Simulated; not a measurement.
Rg, configuration [Rn] 5f14 6d8 7s1 7p2 (a chosen configuration; the ground configuration is not known).

Method: scalar-relativistic Kohn-Sham, PBE, spin-unpolarised, spherical densities, finite nucleus; Fermi nuclear charge, rms radius 6.05 fm (estimated from 0.836 A^(1/3) + 0.57 fm); computed with a radial shooting solver on a logarithmic mesh with Libxc functionals.

Energy parts (Ry):
| part | energy |
|---|---|
| total | -91561.1720 |
| kinetic | 120209.3654 |
| electron-nucleus | -243108.9811 |
| Hartree | 32679.4094 |
| exchange-correlation | -1340.9658 |

Orbitals (lengths in bohr, moments of r in powers of bohr; r(90%) holds 90 % of the orbital's charge):
[
 {"orbital": "1s", "occ.": "2", "eigenvalue (Ry)": "-13780.16", "r(90%)": "0.0190", "<1/r>": "182.7"},
 {"orbital": "2s", "occ.": "2", "eigenvalue (Ry)": "-2792.622", "r(90%)": "0.0663", "<1/r>": "43.15"},
 {"orbital": "2p", "occ.": "6", "eigenvalue (Ry)": "-2112.410", "r(90%)": "0.0692", "<1/r>": "30.99"},
 {"orbital": "3s", "occ.": "2", "eigenvalue (Ry)": "-746.4723", "r(90%)": "0.161", "<1/r>": "15.41"},
 {"orbital": "3p", "occ.": "6", "eigenvalue (Ry)": "-564.7478", "r(90%)": "0.178", "<1/r>": "12.12"},
 {"orbital": "3d", "occ.": "10", "eigenvalue (Ry)": "-452.1331", "r(90%)": "0.169", "<1/r>": "10.92"},
 {"orbital": "4s", "occ.": "2", "eigenvalue (Ry)": "-212.0079", "r(90%)": "0.333", "<1/r>": "6.739"},
 {"orbital": "4p", "occ.": "6", "eigenvalue (Ry)": "-153.1855", "r(90%)": "0.376", "<1/r>": "5.502"},
 {"orbital": "4d", "occ.": "10", "eigenvalue (Ry)": "-110.3249", "r(90%)": "0.397", "<1/r>": "4.924"},
 {"orbital": "4f", "occ.": "14", "eigenvalue (Ry)": "-70.22415", "r(90%)": "0.390", "<1/r>": "4.566"},
 {"orbital": "5s", "occ.": "2", "eigenvalue (Ry)": "-54.47213", "r(90%)": "0.649", "<1/r>": "3.186"},
 {"orbital": "5p", "occ.": "6", "eigenvalue (Ry)": "-34.97159", "r(90%)": "0.754", "<1/r>": "2.612"},
 {"orbital": "5d", "occ.": "10", "eigenvalue (Ry)": "-19.45665", "r(90%)": "0.868", "<1/r>": "2.227"},
 {"orbital": "5f", "occ.": "14", "eigenvalue (Ry)": "-5.25199", "r(90%)": "1.10", "<1/r>": "1.780"},
 {"orbital": "6s", "occ.": "2", "eigenvalue (Ry)": "-9.85672", "r(90%)": "1.34", "<1/r>": "1.438"},
 {"orbital": "6p", "occ.": "6", "eigenvalue (Ry)": "-4.70640", "r(90%)": "1.70", "<1/r>": "1.103"},
 {"orbital": "6d", "occ.": "8", "eigenvalue (Ry)": "-0.93866", "r(90%)": "2.60", "<1/r>": "0.7474"},
 {"orbital": "7s", "occ.": "1", "eigenvalue (Ry)": "-0.94827", "r(90%)": "3.47", "<1/r>": "0.5334"},
 {"orbital": "7p", "occ.": "2", "eigenvalue (Ry)": "-0.22383", "r(90%)": "5.90", "<1/r>": "0.3241"}
]

The highest occupied level is 7p at -3.045 eV. Summed over all electrons, <r^2> = 98.34 bohr^2, which gives a Langevin (diamagnetic) susceptibility term of -77.9 x 10^-6 cm^3/mol. The electron density at the nucleus is 3.697e+07 e/bohr^3 (large components only).

The run behind this took 0.21 s of wall time on one thread (processor not recorded).
